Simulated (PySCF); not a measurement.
# A survey of ¹⁵N NMR shifts

One averaged value for each set of equivalent atoms, one computed conformer, no solvent, no relativistic terms. Shieldings: GIAO PBE0/pcSseg-1; structure optimised with GFN2-xTB; PySCF 2.14.0 with density-fitted response routines.

Shieldings were converted by a linear fit to measured shifts: ¹⁵N (scatter 6.3 ppm rms vs CH3NO2, solution or neat liquid). A few per cent of atoms miss by over 2 rms, more outside the fitted compound classes.

**Question.** Give the ¹⁵N shifts of `CC(C)c1cnnnc1Cl`, `Cc1nnccc1C(F)(F)F`, `N[SiH](O)O`, `Fc1nnon1`, `Cc1ccc(C(F)(F)F)nn1`.

**Answer.** 
```json
{"compound": "[CH3:1][CH:2]([CH3:3])[c:4]1[cH:5][n:6][n:7][n:8][c:9]1[Cl:10]", "environment": "N7: pyridine-type ring nitrogen", "δ (ppm)": "89.5"}
{"compound": "[CH3:1][CH:2]([CH3:3])[c:4]1[cH:5][n:6][n:7][n:8][c:9]1[Cl:10]", "environment": "N6: pyridine-type ring nitrogen", "δ (ppm)": "3.9"}
{"compound": "[CH3:1][CH:2]([CH3:3])[c:4]1[cH:5][n:6][n:7][n:8][c:9]1[Cl:10]", "environment": "N8: pyridine-type ring nitrogen", "δ (ppm)": "0.4"}
{"compound": "[CH3:1][c:2]1[n:3][n:4][cH:5][cH:6][c:7]1[C:8]([F:9])([F:10])[F:11]", "environment": "N4: pyridine-type ring nitrogen", "δ (ppm)": "53.6"}
{"compound": "[CH3:1][c:2]1[n:3][n:4][cH:5][cH:6][c:7]1[C:8]([F:9])([F:10])[F:11]", "environment": "N3: pyridine-type ring nitrogen", "δ (ppm)": "35.4"}
{"compound": "N[SiH](O)O", "environment": "nitrogen bonded to Si, 2 H", "δ (ppm)": "-364.2"}
{"compound": "[F:1][c:2]1[n:3][n:4][o:5][n:6]1", "environment": "N4: pyridine-type nitrogen of an azole", "δ (ppm)": "66.5"}
{"compound": "[F:1][c:2]1[n:3][n:4][o:5][n:6]1", "environment": "N6: pyridine-type nitrogen of an azole", "δ (ppm)": "-40.0"}
{"compound": "[F:1][c:2]1[n:3][n:4][o:5][n:6]1", "environment": "N3: pyridine-type nitrogen of an azole", "δ (ppm)": "-68.6"}
{"compound": "[CH3:1][c:2]1[cH:3][cH:4][c:5]([C:6]([F:7])([F:8])[F:9])[n:10][n:11]1", "environment": "N10: pyridine-type ring nitrogen", "δ (ppm)": "31.4"}
{"compound": "[CH3:1][c:2]1[cH:3][cH:4][c:5]([C:6]([F:7])([F:8])[F:9])[n:10][n:11]1", "environment": "N11: pyridine-type ring nitrogen", "δ (ppm)": "27.0"}
```

Timing: 5 timed runs behind this (PBE0/pcSseg-1 NMR shielding; inputs of 6 to 18 atoms) needed 5.8 to 94 s of wall time each (median 29 s), on one thread of Arm Neoverse V1 or Arm Neoverse V2 (where recorded). Some hosts were shared, so the times are rough.
